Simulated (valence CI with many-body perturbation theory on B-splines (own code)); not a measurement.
# Pa LXXIX: what the settings do

Calculated by configuration interaction combined with many-body perturbation theory (CI+MBPT): three valence electrons over a frozen Dirac-Fock core [Ne], radial functions for each j: 6 s, 6 p, 5 d, 3 f, 1 g, with the one-electron correlation potential Σ1 (screened to all orders), the two-electron term Σ2, the three-electron term Σ3, Breit, model QED; selected single and double excitations, second order for the rest, scaled by the run's own slope (own B-spline code, finite nucleus).

No measured spectrum was set against this ion. As an estimate, large intervals hold to a few tenths of a per cent, small ones and those within an open d or f shell to about a per cent.

The reference run has the lowest level (3s^2 3p1/2) J=1/2 and an ionisation energy of 11285.2 eV. Its largest variational space holds 2828 state functions.

Levels are named by their leading jj configuration (3d3/2^4 stands for four electrons in 3d with j = 3/2), which in mixed levels can hold well under half, so a name can repeat and another be missing. Letters in brackets count levels of one name in rising energy.

Changed runs:
A. QED terms on → off; Breit term on → off
B. highest l in the core sums 6 → 7
C. scale of Σ1 1 → 0
D. scale of Σ2 1 → -1 (bad on purpose)

Excitation energies of the reference run in cm⁻¹, and shifts in cm⁻¹:

| Level | Reference | A | B | C | D |
| --- | --- | --- | --- | --- | --- |
| (3s 3p1/2^2) J=1/2 | 1921700 | +2708 | +5.5 | +2786 | +1853 |
| (3s^2 3p3/2) J=3/2 | 8053660 | +86839 | -1.0 | -2783 | -2620 |
| (3s 3p1/2 3p3/2) J=3/2 [a] | 9637570 | +91598 | +4.7 | -16 | -6107 |
| (3s 3p1/2 3p3/2) J=5/2 | 9835900 | +104255 | +4.5 | -32 | -3011 |
| (3s 3p1/2 3p3/2) J=3/2 [b] | 10018300 | +101496 | +12 | -57 | -508 |
| (3s 3p1/2 3p3/2) J=1/2 | 10155600 | +91042 | +4.4 | -27 | +5874 |
| (3s^2 3d3/2) J=3/2 | 10551600 | +111462 | +25 | -167 | +10636 |
| (3s 3p1/2 3d3/2) J=3/2 [a] | 11818000 | +115004 | +34 | +2594 | -2696 |
| (3p1/2^2 3p3/2) J=3/2 | 11991000 | +108238 | +21 | +2643 | +3748 |
| (3s 3p1/2 3d3/2) J=5/2 | 12041800 | +131510 | +38 | +2567 | +848 |
| (3s^2 3d5/2) J=5/2 | 12135400 | +150129 | +24 | -2364 | +5125 |
| (3s 3p1/2 3d3/2) J=1/2 | 12335900 | +115969 | +38 | +2560 | +8466 |
| Ionisation energy (eV) | 11285.2 | +23.4 | -0.002 | -1.4 | -0.093 |

Run times: 4 timed runs behind this took 8.5 to 8.9 s of wall time each, on one thread of Arm Neoverse V1. The hosts were shared with other jobs.
